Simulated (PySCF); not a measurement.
Species: C6H16OSi2.
SMILES with atom numbers: `[CH3:1][CH2:2][Si:3]([CH3:4])([CH3:5])[O:6][SiH:7]1[CH2:8][CH2:9]1`

Definitions: NICS(0) = −σiso at the ring centroid; NICS(1) = −σiso and NICS(1)zz = −σzz at ±1 Å along the ring normal z. Level: GIAO PBE0/pcSseg-1 (PySCF, non-relativistic, gas phase) on the GFN2-xTB geometry, one conformer.

Ring bond lengths (Å), with Mayer bond orders in brackets: Si7–C8 1.877 (0.94), C8–C9 1.555 (0.88), C9–Si7 1.877 (0.94).

Problem. What do the NICS probes read (ppm)?

Solution. 
| ring | type | NICS(0) | NICS(1), two faces | NICS(1)zz, two faces | rms pucker (Å) | centre to ring atoms, mean (Å) |
| --- | --- | --- | --- | --- | --- | --- |
| Si7–C8–C9 | 3-membered ring with Si; formal bonds all single | -19.3 | -7.2 / -4.7 | -14.6 / -9.9 | 0.00 | 1.02 |

Problem. What do they say, and how far can they be read as aromaticity?

Solution. 
- Si7–C8–C9: mean NICS(1)zz -12.3 ppm, shielded. Si7, C8, C9 have four or more neighbours; no verdict on aromaticity is drawn. The two faces differ by 4.7 ppm, so no symmetry operation interchanges them. NICS(0) lies 13 ppm below the mean NICS(1).

Problem. Give the inner angles of the rings and the Hirshfeld charges of the ring atoms.

Solution. 
- Si7–C8–C9: Si7 48.9° (+0.400 e), C8 65.5° (-0.184 e), C9 65.5° (-0.184 e); sum 180.0° against 180° for a flat convex ring.

Conformer computed: `[CH3:1][CH2:2][Si:3]([CH3:4])([CH3:5])[O:6][SiH:7]1[CH2:8][CH2:9]1`: C1–C2–Si3–C4 -64°, C2–Si3–O6–Si7 168°, Si3–O6–Si7–C8 21°.

The PBE0/pcSseg-1 NMR shielding run behind this (25 atoms in its input) took 61 s (wall time) on one thread (processor not recorded).
